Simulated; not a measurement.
Reactions of CH$_{10}$N$_{2}$Si$_{2}$ (`N[SiH2]C[SiH2]N`).

Isolated molecules relaxed with PBE0-D4/def2-TZVP; ΔE leaves out vibrations. CCSD(T)/CBS is the MP2 limit (def2-TZVPP, def2-QZVPP) plus CCSD(T) − MP2 in def2-TZVPP, frozen cores. This one scheme is used for every species, atoms too. Functionals use def2-TZVPP. No spin–orbit coupling; open shells (•) take unrestricted orbitals. Spin–orbit coupling would lower the free atoms: a little for C, Si. def2 core potentials past Kr. For Se, Te outer-core shells are correlated without core-valence functions, so the limit isn't a true one: a few kJ/mol of doubt a bond, and 10 to 20 or more in all where bonds break to atoms. Scalar relativity is left out up to krypton. Each species was taken in one conformer, which may not be the lowest.

```json
{"reaction": "`N[SiH2]C[SiH2]N` + H₂S → `N[SiH2]S` + `C[SiH2]N`", "CCSD(T)/CBS(def2) (eV)": "-0.51"}
{"reaction": "`N[SiH2]C[SiH2]N` → C• + 10 H• + 2 N• + 2 Si•", "CCSD(T)/CBS(def2) (eV)": "?"}
{"reaction": "`N[SiH2]C[SiH2]N` + `B[TeH]` → `B[Te][SiH2]N` + `C[SiH2]N`", "CCSD(T)/CBS(def2) (eV)": "-0.49"}
{"reaction": "`N[SiH2]C[SiH2]N` → `CN[SiH](N)[SiH3]`", "CCSD(T)/CBS(def2) (eV)": "0.92"}
{"reaction": "`N[SiH2]C[SiH2]N` + `N[SiH](N)O` → `N[SiH2]N[SiH](N)O` + `C[SiH2]N`", "CCSD(T)/CBS(def2) (eV)": "?"}
{"reaction": "`N[SiH2]C[SiH2]N` + `N[SiH](O)O` → `N[SiH2]O[SiH](N)O` + `C[SiH2]N`", "CCSD(T)/CBS(def2) (eV)": "-1.20"}
{"reaction": "`N[SiH2]C[SiH2]N` → `C[SiH](N)[SiH2]N`", "CCSD(T)/CBS(def2) (eV)": "0.26"}
{"reaction": "`N[SiH2]C[SiH2]N` + `N=C[SiH2][SeH]` → `N=C[SiH2][SiH2]N` + `N[SiH2]C[SeH]`", "CCSD(T)/CBS(def2) (eV)": "?"}
{"reaction": "`N[SiH2]C[SiH2]N` + `C=CS` → `C=CS[SiH2]N` + `C[SiH2]N`", "CCSD(T)/CBS(def2) (eV)": "-0.57"}
{"reaction": "`N[SiH2]C[SiH2]N` + `N[SiH2]S` → `N[SiH2]S[SiH2]N` + `C[SiH2]N`", "CCSD(T)/CBS(def2) (eV)": "-0.70"}
```

(1) Fill in the missing values. (Best estimate.)

Largest T1 diagnostic: 0.015, for `B[TeH]`.

## Answers

(1) The program gave: `N[SiH2]C[SiH2]N` → C• + 10 H• + 2 N• + 2 Si•: +53.48 eV; `N[SiH2]C[SiH2]N` + `N[SiH](N)O` → `N[SiH2]N[SiH](N)O` + `C[SiH2]N`: -0.70 eV; `N[SiH2]C[SiH2]N` + `N=C[SiH2][SeH]` → `N=C[SiH2][SiH2]N` + `N[SiH2]C[SeH]`: +1.20 eV.

Wall times of runs on species here (3 to 15 atoms): PBE0-D4/def2-TZVPP single point (18 runs), 0.25 to 7 s each on 2 to 4 threads, plus one NVIDIA H100 GPU for 6 of the runs; MP2/def2-QZVPP single point (14 runs), 3.5 to 31 s each on 2 to 4 threads, plus one NVIDIA H100 GPU for 6 of the runs; PBE0-D4/def2-TZVP relaxation (18 runs), 0.6 to 58 s each on 2 to 4 threads, plus one NVIDIA H100 GPU for 6 of the runs; CCSD(T)/def2-QZVPP single point (4 runs), 8 s to 7.5 min each on 2 to 4 threads, plus one NVIDIA H100 GPU for one of the runs. They ran on various AMD EPYC, Arm Neoverse and Intel Xeon processors (where recorded). Some hosts and some GPUs were shared with other jobs. The program was a development build.
